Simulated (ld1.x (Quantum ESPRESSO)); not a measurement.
# Building the TM potential for tantalum (Ta) (PW91, scalar-relativistic).

Input for ld1.x (Quantum ESPRESSO) 7.5:

```
&input
   title='Ta', zed=73., rel=1, dft='PW91', iswitch=3,
   config='[Xe] 4f14 5d3 6s2 6p0',
   nld=3, rlderiv=2.85, eminld=-7.0, emaxld=5.0, deld=0.02
 /
 &inputp
   pseudotype=2, tm=.true., lloc=2,
   nlcc=.true., new_core_ps=.true.,
   file_pseudopw='Ta.UPF', file_wfcaegen='ae.wfc', file_wfcncgen='nc.wfc', file_beta='beta', file_chi='chi'
 /
3
5S  1  0   2.00   0.00  1.00  1.00  0.0
5P  2  1   6.00   0.00  1.20  1.20  0.0
5D  3  2   3.00   0.00  2.60  2.60  0.0
 &test
   configts(1)='5s2 5p6 5d3 6s2 6p0'
 /
```

Command:

```bash
ld1.x < Ta.in > Ta.out
```

Output (shortened: banner, matrices, multipoles, cross overlaps and the repeated all-electron block are left out):

```
[... start of the log left out ...]
     --------------------- Generating NC pseudopotential ---------------------

      Generating local pot.: lloc=2, matching radius rcloc =   2.6000

      Computing core charge for nlcc:

       r > 0.88 : true rho core
      Core charge pseudized with two Bessel functions
      Integrated core pseudo-charge :  29.67

      Wfc   5S  rcut= 1.010  Using Troullier-Martins method

      Wfc   5P  rcut= 1.203  Using Troullier-Martins method

       Warning: n=2, l=0 expected 1 nodes, found 2
       Setting wfc to zero for this iteration
       (This warning will only be printed once per wavefunction)

     ------------------- End of pseudopotential generation -------------------

     Computing logarithmic derivative in   2.86713

       Warning: n=1, l=0 expected 0 nodes, found 1
       Setting wfc to zero for this iteration
       (This warning will only be printed once per wavefunction)

       Warning: n=2, l=1 expected 0 nodes, found 1
       Setting wfc to zero for this iteration
       (This warning will only be printed once per wavefunction)

 %%%%%%%%%%%%%%%%%%%%%%%%%%%%%%%%%%%%%%%%%%%%%%%%%%%%%%%%%%%%%%%%%%%%%%%%%%%%%%
     Error in routine run_pseudo (1):
     Errors in PS-KS equation
 %%%%%%%%%%%%%%%%%%%%%%%%%%%%%%%%%%%%%%%%%%%%%%%%%%%%%%%%%%%%%%%%%%%%%%%%%%%%%%

     stopping ...
```

The run stopped because the pseudo-atom solver did not find the valence states with the expected number of nodes, which is the usual sign of a ghost state.

The run took about 1.5 s on one core of a shared server CPU.
